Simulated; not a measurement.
All-electron atom: Nd II in [Xe] 4f5 (not the ground configuration). All-electron calculation, scalar-relativistic Kohn-Sham, r2SCAN, spin-unpolarised, spherical densities, finite nucleus; meta-GGA in the generalised Kohn-Sham scheme; Fermi nuclear charge, rms radius 4.9123 fm. Program: a radial shooting solver on a logarithmic mesh with Libxc functionals.

Normalised radial functions P(r) = r R(r), r in bohr:

```
   r/bohr * 4s, o 4d, + 4f (the largest magnitude, 1.48, reaches the edge; | marks zero, & curves that meet)
 0.003937                             &    *
  0.00521                             &    *
 0.006893                             &     *
 0.009121                             &      *
  0.01207                             &      *
   0.0161                             &     *
   0.0213                             &   *
  0.02818                             &o
  0.03728                         *   + o
  0.04933                     *       +  o
  0.06579                  *          +     o
  0.08705                     *       |+       o
   0.1152                             *+          o
   0.1524                             | +        *  o
   0.2033                             |    +     o    *
    0.269                             |  o    +*
   0.3559                    &        |          +
   0.4708     *   o                   |              +
    0.623  *  o                       |               +
   0.8309         o  *                |               +
    1.099                 o    *      |            +
    1.455                        o  * |          +
    1.925                            o*       +
    2.547                             &    +
    3.397                             &   +
    4.494                             & +
    5.946                             & +
```

4s: eigenvalue -309.20 eV, 3 radial nodes at r = 0.0290, 0.116, 0.314 bohr, <r> = 0.608 bohr, 90 % of the charge inside 0.873 bohr. 4d: eigenvalue -119.13 eV, 1 radial node at r = 0.293 bohr, <r> = 0.709 bohr, 90 % of the charge inside 1.07 bohr. 4f: eigenvalue -2.616 eV, 0 radial nodes, <r> = 1.40 bohr, 90 % of the charge inside 2.70 bohr.

Cost: the calculation behind this took 0.18 s on one thread (processor not recorded).
